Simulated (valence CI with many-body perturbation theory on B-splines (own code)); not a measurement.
Which ion has this spectrum?

A relativistic CI+MBPT calculation for an atom or ion with 39 electrons gives these levels (cm⁻¹):

| J | Parity | E | g |
| --- | --- | --- | --- |
| 3/2 | even | 0 | 0.74 |
| 5/2 | even | 363791 | 1.06 |
| 3/2 | even | 386515 | 1.16 |
| 9/2 | even | 407154 | 1.03 |
| 7/2 | even | 407649 | 1.03 |
| 1/2 | even | 409281 | 1.79 |
| 5/2 | even | 504795 | 1.22 |
| 7/2 | even | 763711 | 1.13 |
| 9/2 | even | 785324 | 1.13 |
| 3/2 | even | 802182 | 1.10 |
| 1/2 | even | 814771 | 1.53 |
| 5/2 | even | 816987 | 1.32 |
| 11/2 | even | 824261 | 1.08 |
| 5/2 | even | 857277 | 1.08 |

The energies are calculated, and their last digits are not significant.

(1) Which is it?
A. Ra49+
B. Fr48+
C. Th51+
D. Ac50+

## Answers

(1) D. Ac50+, ground level (4d3/2^3) J=3/2.

Run time: the calculation behind this took 58 s on one thread of Arm Neoverse V1. The host was shared with other jobs.
